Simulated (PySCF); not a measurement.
Intended: H$_{2}$Cl$_{2}$Ge, singlet, at a GFN2-xTB geometry, PBE0/6-31G, IEF-PCM(water) in PySCF.

Input for PySCF:
```python
from pyscf import gto, scf, dft, solvent

mol = gto.Mole()
mol.atom = '''
    Ge   -0.00860003   -0.58938329    0.02820039
    Cl    1.70729545    0.61500705   -0.03103886
    Cl   -1.68862398    0.66459961   -0.03018686
    H    -0.01992524   -1.38698293    1.31396840
    H    -0.02228886   -1.50606486   -1.17554390
'''
mol.basis = '6-31g'
mol.verbose = 3
mol.build()

mf = dft.RKS(mol)
mf.xc = 'pbe0'
mf.PCM()
mf.kernel()
```

The log (banner, timings and long lists left out):

```
converged SCF energy = -2997.67029436159
```

Q: What went wrong, and how is it mended?

A: mf.PCM() returns a new object, which wasn't kept. The run ends without an error, but with the wrong result: -2997.67029 Eh against -2997.67648 Eh for the correct input (3.88 kcal/mol). Mend: mf = mf.PCM().
```diff
 mf.xc = 'pbe0'
-mf.PCM()
+mf = mf.PCM()
+mf.with_solvent.method = 'IEF-PCM'
+mf.with_solvent.eps = 78.3553
 mf.kernel()
```
